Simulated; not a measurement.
C2H6INSi, SMILES `C[SiH](I)C=N`, one more setting.

```yaml
crystal:
  periodic: [false, false, false]
  atoms:
    - {symbol: C, position_ang: [-0.290826, 1.518780, -0.422702]}
    - {symbol: Si, position_ang: [0.180428, 0.269921, 0.777942]}
    - {symbol: I, position_ang: [-1.552442, 0.054190, 2.589191]}
    - {symbol: C, position_ang: [0.384767, -1.441178, 0.030857]}
    - {symbol: N, position_ang: [0.209778, -1.549794, -1.267698]}
    - {symbol: H, position_ang: [-1.229396, 1.239589, -0.968593]}
    - {symbol: H, position_ang: [0.447846, 1.569315, -1.245473]}
    - {symbol: H, position_ang: [-0.394537, 2.498439, 0.063873]}
    - {symbol: H, position_ang: [1.446228, 0.519964, 1.529645]}
    - {symbol: H, position_ang: [0.577714, -2.324669, 0.641878]}
    - {symbol: H, position_ang: [0.326590, -2.504287, -1.603501]}
basis:
  gaussian: {orbitals: def2-mTZVP}
hamiltonian: {xc: {name: wB97}}
output: {forces: true}
```

```sh
$ dft run in.yaml --threads 4 --pin off --events-out ev --progress --plain --max-ram 10444MiB
```

It prints (some lines left out):

```
Functional definition: wB97
1297 factors; their error is unknown
452 factors; integrals over basis functions are off by at most 8.7e-5 eV
mean field evaluation 1: about -19635.3186 eV, gradient 4.6e1 eV
mean field evaluation 2: about -19636.3604 eV, gradient 4.2e1 eV
mean field evaluation 4: about -19639.8837 eV, gradient 2.3e0 eV
mean field evaluation 8: about -19639.9008 eV, gradient 1.3e-1 eV
mean field evaluation 16: about -19639.8534 eV, gradient 3.6e-4 eV
mean field -19639.85336710 eV, -721.7512988703 hartree, gradient 2.8e-5 eV, S^2 0.000000; 0 other end points of the search recorded, 0 dependent functions left out
reference -19639.85335558 eV, -721.7512984469 hartree; 32, 32 occupied and 101, 101 virtual orbitals, 1297 factors
Total energy: -19639.85335558 eV, -721.7512984469 hartree
Atom 0 at    -0.290826     1.518780    -0.422702 Å, force    -0.729996     0.660657    -1.723838 eV/Å
Atom 1 at     0.180428     0.269921     0.777942 Å, force     0.395702    -1.126429     1.505300 eV/Å
Atom 2 at    -1.552442     0.054190     2.589191 Å, force     0.327306     0.040244    -0.410513 eV/Å
Atom 3 at     0.384767    -1.441178     0.030857 Å, force    -0.780475    -0.476934    -2.884884 eV/Å
Atom 4 at     0.209778    -1.549794    -1.267698 Å, force     0.356545     0.782086     2.368641 eV/Å
Atom 5 at    -1.229396     1.239589    -0.968593 Å, force     0.551159     0.303109     0.749967 eV/Å
Atom 6 at     0.447846     1.569315    -1.245473 Å, force    -0.046024     0.139855     0.504686 eV/Å
Atom 7 at    -0.394537     2.498439     0.063873 Å, force    -0.069107    -0.149785    -0.333600 eV/Å
Atom 8 at     1.446228     0.519964     1.529645 Å, force    -0.215958     0.194780    -0.142060 eV/Å
Atom 9 at     0.577714    -2.324669     0.641878 Å, force     0.160077    -0.074115     0.202782 eV/Å
Atom 10 at     0.326590    -2.504287    -1.603501 Å, force     0.050772    -0.293468     0.163518 eV/Å
Dipole moment:     0.279735    -0.132806    -0.182908 e Å
```

Hardware: 4 threads of an Intel Xeon on a shared host. Wall time 3.6 s, peak host memory 0.32 GiB.
